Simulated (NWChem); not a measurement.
# CH$_{3}$FN$_{2}$OSi; SMILES N[Si@]1(F)N=CO1

```xyz
9

N     -1.2086     1.4534    -0.2029
Si     0.0262     0.3191    -0.1133
F      1.4071     1.1348    -0.0163
N     -0.0496    -1.1489    -1.0835
C     -0.0436    -1.7317     0.0622
O      0.0171    -0.9080     1.1416
H     -1.0934     2.4166     0.0858
H     -2.1584     1.2145    -0.4570
H     -0.0859    -2.8132     0.2653
```
Atoms are numbered in this order, from 1.

The geometry was optimised at PBE0/def2-SVP.

Q: Give the principal values of the shielding tensors (ppm) of N1, Si2, F3, N4, C5 from PBE0/pcSseg-1, GIAO (NWChem), with their diamagnetic and paramagnetic parts as GIAO splits them.

A: 
| atom | σ11 | σ22 | σ33 | isotropic | diamagnetic | paramagnetic |
|---|---|---|---|---|---|---|
| N1 | 211.2 | 231.4 | 272.3 | 238.3 | 320.2 | -81.9 |
| Si2 | 351.2 | 360.9 | 434.9 | 382.3 | 880.8 | -498.5 |
| F3 | 294.4 | 303.5 | 395.9 | 331.3 | 471.0 | -139.7 |
| N4 | -190.5 | -22.4 | 154.9 | -19.3 | 321.5 | -340.8 |
| C5 | -122.7 | 28.1 | 94.4 | -0.1 | 253.4 | -253.5 |
